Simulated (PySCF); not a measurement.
A homologous series of growing length: n-germane silyl/silyl. Gas-phase values, no solvent. One relaxed conformer stands for each flexible species; it need not be the lowest. Strings in code marks are SMILES.

Calculation: r2SCAN-D4/def2-TZVP // r2SCAN-D4/def2-SVP in PySCF. 

```tsv
n	species	LUMO (eV)
2	`[SiH3][GeH2][GeH2][SiH3]` (Si–Ge–Ge–Si torsion 178°)	-0.99
3	`[SiH3][GeH2][GeH2][GeH2][SiH3]` (Si–Ge–Ge–Ge torsion 175°, Ge–Ge–Ge–Si torsion 178°)	-1.25
4	`[SiH3][GeH2][GeH2][GeH2][GeH2][SiH3]`	-1.43
5	`[SiH3][GeH2][GeH2][GeH2][GeH2][GeH2][SiH3]`	-1.56
6	`[SiH3][GeH2][GeH2][GeH2][GeH2][GeH2][GeH2][SiH3]`	-1.67
7	`[SiH3][GeH2][GeH2][GeH2][GeH2][GeH2][GeH2][GeH2][SiH3]`	-1.76
```

Task: Fit the LUMO to a + b/n by least squares and give the limit of the infinite chain.

Result: a = -2.00 eV and b = 2.12 eV, with a largest residual of 0.06 eV. The limit a is a rough one, since the points curve away from a straight line in 1/n: the longest chain lies 0.06 eV below the fit.
